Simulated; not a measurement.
Frontier orbitals of CH5ClSi2 (`ClC1[SiH2][SiH2]1`).

The species carries charge 0 and has multiplicity 1. The structure was optimised at the PBE0-D4/def2-TZVP level. Basis def2-TZVPP, the Gaussian-basis code of the program.

| functional | HOMO (eV) | LUMO (eV) | gap (eV) |
| --- | --- | --- | --- |
| PBE | -5.66 | -2.28 | 3.38 |
| revPBE | -5.61 | -2.21 | 3.40 |
| PBE0 | -6.64 | -1.46 | 5.18 |
| r2SCANh | -6.21 | -1.80 | 4.41 |
| r2SCAN0 | -6.76 | -1.35 | 5.41 |
| BHLYP | -7.50 | -0.51 | 6.99 |
| CAM-B3LYP | -7.84 | -0.38 | 7.46 |
| LC-ωPBE | -9.10 | 0.66 | 9.76 |
| ωB97M-V | -8.65 | 0.42 | 9.07 |

Against PBE, PBE0 changes HOMO and LUMO by −0.99 and +0.82 eV, ωB97M-V by −2.99 and +2.70 eV. A gap of 3.38 eV thus becomes 9.07 eV for the same molecule, so an orbital gap means little without its functional. A positive LUMO is unbound and depends on the basis.

LC-ωPBE has ω = 0.4 bohr⁻¹.

Wall-clock times of runs on this molecule (9 atoms): LC-wPBE/def2-TZVPP single point, 4.2 s; PBE0-D4/def2-TZVP vibrational analysis, 2.9 min. They ran on 2 threads of Arm Neoverse V1. The hosts were shared, so the times are rough. The program was a development build.
